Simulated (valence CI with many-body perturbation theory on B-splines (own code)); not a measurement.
# Questions on Rf55+

Method: relativistic CI+MBPT: three valence electrons over a frozen Dirac-Fock core [Kr] 4d10, radial functions for each j: 8 s, 8 p, 9 d, 9 f, 6 g, 3 h, 2 i, with the one-electron correlation potential Σ1 (screened to all orders), the two-electron term Σ2, the three-electron term Σ3, Breit, model QED; selected single and double excitations, second order for the rest (own B-spline code, finite nucleus).

No measured spectrum was set against this ion. As an estimate, large intervals hold to a few tenths of a per cent, small ones and those within an open d or f shell to about a per cent. Core correlation moves these levels by up to 9400 cm⁻¹, and in measured spectra 5 to 20 % of such shifts remained as error; rates that hang on mixing are uncertain with them. Only levels of the ground parity were solved; by the run's estimate the other parity begins above the list, which can be wrong where configurations are misplaced. The start configuration was taken from a lighter ion of the sequence.

Levels are named by their leading jj configuration (3d3/2^4 stands for four electrons in 3d with j = 3/2), which in mixed levels can hold well under half, so a name can repeat and another be missing.

Rates and lifetimes use the calculated energies. Strong lines usually hold to 10 to 20 %, long lifetimes can be off by a factor of two.

(1) What is the ground level?

(2) Name the longest-lived excited levels whose lifetime is computed, and their main decay.

(3) What is the ionisation energy?

(4) How well does LS coupling describe the low levels?

## Answers

(1) (4f5/2^3) J=9/2, composition 57 % 4f³ ⁴I° + 34 % 4f³ ²H° + 7 % 4f³ ²G°, g = 0.816.

(2) (4f5/2^3) J=5/2 at 119210 cm⁻¹ lives 21.2 ms, mostly by M1 to (4f5/2^3) J=3/2. The lifetime of (4f5/2^3) J=3/2 is too uncertain to give, and may be longer.

(3) 3237.6 eV.

(4) Among the lowest 20 levels the leading LS term, summed over configurations, holds 50 % on average. For single configurations the figures are 50 % in LS and 97 % in jj coupling. Terms mix most in the J = 9/2 level at 258580 cm⁻¹, where the leading one holds 35 %.

The calculation behind this needed 2.2 min on one thread of Intel Xeon Platinum 8259CL (Skylake/Cascade Lake). The host was shared, so the time is rough.
